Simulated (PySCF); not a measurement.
# Radial density of Po⁷⁴⁺ (polonium, charge +74)

TPSS, [Ne], closed-shell 1S. All numbers are calculated (PySCF 2.14, the spin-free X2C one-electron Hamiltonian (Gaussian nucleus), in an uncontracted even-tempered set (18 s from 57 bohr⁻², ratio 2.2; 13 p from 74 bohr⁻², ratio 2.2; 5 d from 290 bohr⁻², ratio 2.4; 5 f from 430 bohr⁻², ratio 2.4; 4 g from 650 bohr⁻², ratio 2.4)).

```csv
r (bohr),4πr²ρ (e/bohr)
0.0134,108.7
0.0225,91.64
0.0378,121.0
0.0636,107.9
0.107,23.37
0.180,0.4622
0.303,0.0001920
```

Densities and radii are taken from the X2C orbitals without a picture-change correction, which distorts them close to the nucleus.

Spin-orbit coupling, which splits the p, d and f shells strongly at this Z, is absent.
